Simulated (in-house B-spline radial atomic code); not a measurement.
Successive ionisation energies of copernicium; each step leads to the configuration of the next row (after the last: [Ar] 3d10 4s2 4p1/2(2) 4p3/2(1)). Dirac energy differences include first-order Breit, QED and recoil terms. NIST's values go from ground level to ground level; the uncertainty of those that are theory runs from under 0.1 % in few-electron ions to several per cent in heavy many-electron ones. Computed with a radial B-spline atomic code at the basis-set limit: Dirac-Hartree-Fock, jj configuration that fills j = l - 1/2 first, finite nuclei.

For ions that NIST doesn't list, the configuration is carried over from the isoelectronic series.

A number in brackets counts the electrons of a j subshell.

| ion | configuration | ionisation energy (eV) | highest orbital | largest mean radius (bohr) |
| --- | --- | --- | --- | --- |
| Cn69+ | [Kr] 4d3/2(4) 4d5/2(3) | 5133.4 | 4d5/2 | 0.24451 |
| Cn70+ | [Kr] 4d3/2(4) 4d5/2(2) | 5229.5 | 4d5/2 | 0.24373 |
| Cn71+ | [Kr] 4d3/2(4) 4d5/2(1) | 5326.3 | 4d5/2 | 0.24294 |
| Cn72+ | [Kr] 4d3/2(4) | 5587.5 | 4d3/2 | 0.24216 |
| Cn73+ | [Kr] 4d3/2(3) | ? | ? | ? |
| Cn74+ | [Kr] 4d3/2(2) | ? | ? | ? |
| Cn75+ | [Kr] 4d3/2(1) | 5892.2 | 4d3/2 | 0.23959 |
| Cn76+ | [Ar] 3d10 4s2 4p6 | 6297.6 | 4p3/2 | 0.23875 |
| Cn77+ | [Ar] 3d10 4s2 4p1/2(2) 4p3/2(3) | ? | ? | ? |
| Cn78+ | [Ar] 3d10 4s2 4p1/2(2) 4p3/2(2) | 6493.1 | 4p3/2 | 0.23709 |

Problem. Fill in the row of Cn73+.

Solution. ionisation energy (eV): 5688.4; highest orbital: 4d3/2; largest mean radius (bohr): 0.2413.

Problem. Fill in the row of Cn74+.

Solution. ionisation energy (eV): 5789.9; highest orbital: 4d3/2; largest mean radius (bohr): 0.24045.

Problem. Fill in the row of Cn77+.

Solution. ionisation energy (eV): 6395.1; highest orbital: 4p3/2; largest mean radius (bohr): 0.23786.

Run times: 11 timed runs behind this needed 0.32 to 0.64 s of wall time each (median 0.48 s), on one thread (processor not recorded).
